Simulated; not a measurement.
Reactions of `[SiH3][O][AlH][O][SiH3]`.

Computed with an electronic-structure code on PBE0-D4/def2-TZVP structures; ΔE is electronic, products minus reactants. CCSD(T)/CBS is the MP2 limit (def2-TZVPP, def2-QZVPP) plus CCSD(T) − MP2 in def2-TZVPP, frozen cores. This one scheme is used for every species, atoms too. No spin–orbit coupling; open shells (•) take unrestricted orbitals. Spin–orbit coupling would lower the free atoms: a little for Al, O, Si. Bonds to Br are less sure, by a few kJ/mol each and by 10 to 20 or more in all where they break to atoms, as the def2 sets lack core-valence functions. Scalar relativity is left out up to krypton. One conformer a species, not always the lowest.

Question: Order these by ΔE at CCSD(T)/CBS, lowest first. (Estimate.)
A. `[SiH3][O][AlH][O][SiH3]` + H–F → `[F][AlH][O][SiH3]` + `O[SiH3]`
B. `[SiH3][O][AlH][O][SiH3]` + H₂ → `[AlH2][O][SiH3]` + `O[SiH3]`
C. `[SiH3][O][AlH][O][SiH3]` + CH₃NH₂ → `C[NH][AlH][O][SiH3]` + `O[SiH3]`
D. `[SiH3][O][AlH][O][SiH3]` + `CC` → `C[CH2][AlH][O][SiH3]` + `O[SiH3]`
E. `[SiH3][O][AlH][O][SiH3]` + HBr → `[SiH3][O][AlH][Br]` + `O[SiH3]`
F. `[SiH3][O][AlH][O][SiH3]` → Al• + 7 H• + 2 O• + 2 Si•
G. `[SiH3][O][AlH][O][SiH3]` + `C[SiH3]` → `C[SiH2][AlH][O][SiH3]` + `O[SiH3]`

Answer: A (-22.2 kJ/mol), E (-2.2 kJ/mol), C (+70.5 kJ/mol), B (+150.5 kJ/mol), G (+168.6 kJ/mol), D (+179.6 kJ/mol), F (+4163.6 kJ/mol).

Largest T1 diagnostic: 0.018, for Al•.

Wall times of runs on species here (2 to 14 atoms): PBE0-D4/def2-TZVPP single point (14 runs), 0.05 to 4.2 s each; PBE0-D4/def2-TZVP vibrational analysis (12 runs), 0.15 s to 3.3 min each. They ran on 2 to 4 threads of various AMD EPYC, Arm Neoverse and Intel Xeon processors (where recorded). Some hosts were shared with other jobs. The program was a development build.
